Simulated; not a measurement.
Consider the redistribution: `CB(N)CCl` + `[SiH3][SiH2][SiH2][GeH3]` → `CB(N)[SiH2][SiH3]` + `ClC[SiH2][GeH3]`.

Isolated molecules relaxed with PBE0-D4/def2-TZVP; ΔE leaves out vibrations. CCSD(T)/CBS is the MP2 limit (def2-TZVPP, def2-QZVPP) plus CCSD(T) − MP2 in def2-TZVPP, frozen cores. For Ge outer-core shells are correlated without core-valence functions, which leaves a few kJ/mol of doubt a bond. Scalar relativity is left out up to krypton. One conformer a species, not always the lowest.

```
                   species  CCSD(T)/CBS(def2) energy (Eh)
                `CB(N)CCl`                     -619.66285
`[SiH3][SiH2][SiH2][GeH3]`                    -2949.34842
       `CB(N)[SiH2][SiH3]`                     -701.76935
         `ClC[SiH2][GeH3]`                    -2867.22768
```

Question: Work out ΔE.

Answer: ΔE = (-701.76935) + (-2867.22768) − (-619.66285) − (-2949.34842) = 0.01424 Eh = +8.9 kcal/mol.

Largest T1 diagnostic among the species: 0.013.

Wall times of runs on species here: CCSD(T)/def2-TZVPP single point (4 runs), 45 s to 4.4 min each. They ran on 4 to 8 threads of various AMD EPYC, Arm Neoverse and Intel Xeon processors. Shared hosts; development build.
